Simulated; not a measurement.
Program: an electronic-structure code. Geometries: PBE0-D4/def2-TZVP. ΔE: electronic, gas phase. CCSD(T)/CBS adds triple-zeta CCSD(T) − MP2 to the extrapolated MP2 energy (def2 sets, frozen cores). Functionals use def2-TZVPP. B3LYP here is the variant with VWN-RPA as its local correlation; programs differ in this. HSE06 is defined as in plane-wave codes. One conformer a species, not always the lowest.

`N=C(Cl)[SiH2][SiH3]` + `[OH][Al]([SH])[SH]` → `[SiH3][O][Al]([SH])[SH]` + `N=C([SiH3])Cl`  (cleavage of the Si–Si bond)

`N=C(Cl)[SiH2][SiH3]`:

```xyz
11

N     1.996   -1.450   -1.015
C     1.174   -0.507   -1.025
Cl    0.428   -0.084   -2.565
Si    0.526    0.579    0.390
Si   -1.785    0.281    0.607
H     2.359   -1.604   -0.074
H     0.865    1.991    0.079
H     1.258    0.147    1.614
H    -2.083   -1.170    0.735
H    -2.485    0.835   -0.578
H    -2.252    0.984    1.832
```

`[OH][Al]([SH])[SH]`:

Z-matrix (Å, degrees):
```
Al
S 1 2.173
S 1 2.182 2 124.1
O 1 1.685 2 115.7 3 180.0
H 2 1.344 1 93.2 3 -0.0
H 3 1.343 1 93.9 2 -0.0
H 4 0.955 1 125.4 2 180.0
```

`[SiH3][O][Al]([SH])[SH]`:

```xyz
10

Si   -0.128   -0.345    1.838
O    -0.111   -0.093    0.233
Al    0.080    0.252   -1.395
S    -1.537   -0.119   -2.795
S     1.940    1.077   -2.153
H     1.032    0.333    2.477
H    -0.049   -1.803    2.120
H    -1.383    0.196    2.421
H    -2.337   -0.581   -1.818
H     2.493    1.083   -0.928
```

`N=C([SiH3])Cl`:

Cartesian coordinates in Å:
```
N -0.391 1.436 0.925
C 0.246 0.666 0.179
Si -0.339 -1.065 -0.317
Cl 1.825 1.090 -0.541
H 0.066 2.333 1.091
H 0.688 -2.035 0.131
H -0.450 -1.098 -1.795
H -1.645 -1.326 0.327
```

| level | ΔE (kcal/mol) | difference from CCSD(T)/CBS |
| --- | --- | --- |
| B3LYP-D4 | -27.9 | -0.5 |
| B2PLYP | -29.4 | -2.0 |
| PBE0 | -23.6 | 3.8 |
| HSE06 | -23.6 | 3.8 |
| CAM-B3LYP | -29.8 | -2.4 |
| CCSD(T)/def2-SVP | -27.9 | -0.5 |
| MP2/def2-TZVPP | -29.3 | -1.9 |
| SCS-MP2/def2-TZVPP | -30.9 | -3.5 |
| CCSD(T)/def2-TZVPP | -27.9 | -0.5 |
| SCS-MP2/def2-QZVPP | -30.7 | -3.3 |
| CCSD(T)/CBS | -27.4 | 0 |

Largest T1 diagnostic among the species: 0.014.

Leaving LDA and LC-ωPBE aside and taking each functional with its dispersion term where it has one, the values, not all of them listed here, spread over 9.4 kcal/mol, from BHLYP-D4 to PBE-D4. The D4 term adds +0.8 kcal/mol with B3LYP and +0.4 kcal/mol with PBE0; it sums over pairs of atoms, weighted by their polarisabilities, and B3LYP, whose exchange is more repulsive, gets the larger term.

CCSD(T)/CBS has its own doubt, a few kJ/mol and more with outer-core shells, so smaller differences from it don't rank the levels.

Wall-clock times of runs on species here (7 to 11 atoms): PBE-D4/def2-TZVPP single point (4 runs), 2.2 to 8 s each; BHLYP-D4/def2-TZVPP single point (4 runs), 3.1 to 9.5 s each; LC-wPBE/def2-TZVPP single point (2 runs), 3.2 to 6.5 s each; B3LYP-D4/def2-TZVPP single point (4 runs), 4.8 to 12 s each; PBE0-D4/def2-TZVP relaxation (4 runs), 39 to 97 s each; PBE0-D4/def2-TZVP vibrational analysis (4 runs), 75 s to 4.1 min each. They ran on 2 to 4 threads of Arm Neoverse V1 or Intel Xeon at 2.5 GHz (where recorded). Some hosts were shared, so the times are rough. The program was a development build.
